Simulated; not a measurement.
The numbers below are computed, except where a source is named.
Q: Successive ionisation energies (eV) of one element, from differences of total energies of ions in their ground configurations, starting at charge 22: 596.10, 623.84, 651.27, 727.32, 758.97, 978.12, 1034.1, 1091.2, 1149.2, 1208.2, 1268.1, 1329.0, 1407.1, 1471.0, 1535.7, 1601.4, 1667.9, 1735.3, 1803.6, 2131.6, 2195.2, 2259.1. Code: a radial shooting solver on a logarithmic mesh with Libxc functionals. Model: non-relativistic Kohn-Sham, TPSS, spin-polarised, spherical densities, point nucleus; open shells are filled with parallel spins first (spin-orbit coupling, left out, can overturn this in heavy ions); meta-GGA in the generalised Kohn-Sham scheme; relativity is left out, which matters for an element this heavy. Which element is it?

A: Francium (Z = 87). The first species listed is Fr22+ in [Kr] 4d10 4f14 5s2 5p3, the last Fr43+ in [Kr] 4d8.

Timing: 23 timed runs behind this took 0.12 to 0.21 s of wall time each (median 0.16 s), on one thread (processor not recorded).
